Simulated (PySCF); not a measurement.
Series: substituted closo-dodecaborates B12X12(2-). Isolated molecules, 0 K electronic values unless said otherwise. Each species was relaxed from one start; no search for lower structures was made at this level. In the def2 sets, heavy atoms carry core potentials.

These are PySCF with PBE0-D3(BJ)/def2-SVPD // B3LYP-D3(BJ)/def2-SVP values and carry that method's errors. 

```
species        HOMO (eV)
-------------  ---------
[B12Cl12]2-        -1.81
[B12Br12]2-        -1.94
[B12I12]2-         -1.34
[B12(CN)12]2-      -4.46
[B12(BO)12]2-        [?]
```

Problem. What belongs in the gaps?

Solution. 
- [B12(BO)12]2-, HOMO (eV): -5.01
